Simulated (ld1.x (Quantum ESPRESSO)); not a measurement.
**Pseudopotential generation for Co: ultrasoft, PBE, scalar-relativistic.**

- Element: cobalt (Co)
- Generator: ld1.x (Quantum ESPRESSO) 7.5
- Type: ultrasoft
- Functional: PBE
- Relativity: scalar-relativistic
- Frozen core: [Ne]
- Valence charge: 17
- Reference configuration: 3s2 3p6 3d7 4s2 4p0
- Partial waves: 3s (bound): rc 1.05 bohr; 4s (bound): rc 1.05 bohr; 3p (bound): rcut 1.30, rcutus 1.75 bohr; 4p (bound, empty): rcut 1.30, rcutus 1.75 bohr; 3d (bound): rcut 1.55, rcutus 1.75 bohr; 3d channel at 0.45 Ry: rcut 1.55, rcutus 1.75 bohr
- Local potential: all-electron potential smoothed inside 0.80 bohr (lloc = -1)
- Core correction: a·sin(br)/r model core inside 0.50 bohr
- Augmentation charge: PSQ, inside the norm-conserving radii

All-electron outer shells of the reference configuration (PBE, scalar-relativistic, ld1.x):

```csv
shell,level (eV),outermost node (bohr),outermost maximum (bohr)
2s,-899.00,0.08,0.21
2p,-769.94,–,0.17
3s,-102.40,0.31,0.66
3p,-65.64,0.28,0.68
3d,-8.20,–,0.66
4s,-5.47,0.96,2.32
4p,-1.28,1.05,3.25
```

(1) Does the generator finish with these settings?

## Answers

(1) No. ld1.x (Quantum ESPRESSO) 7.5 stopped with "run_pseudo: Errors in PS-KS equation": the pseudo-atom solver did not find the valence states with the expected number of nodes, which is the usual sign of a ghost state. Before that it printed "Warning: n=2, l=0 expected 1 nodes, found 2".

Cost: the calculation behind this lasted 0.79 s of wall time on one thread (processor not recorded).
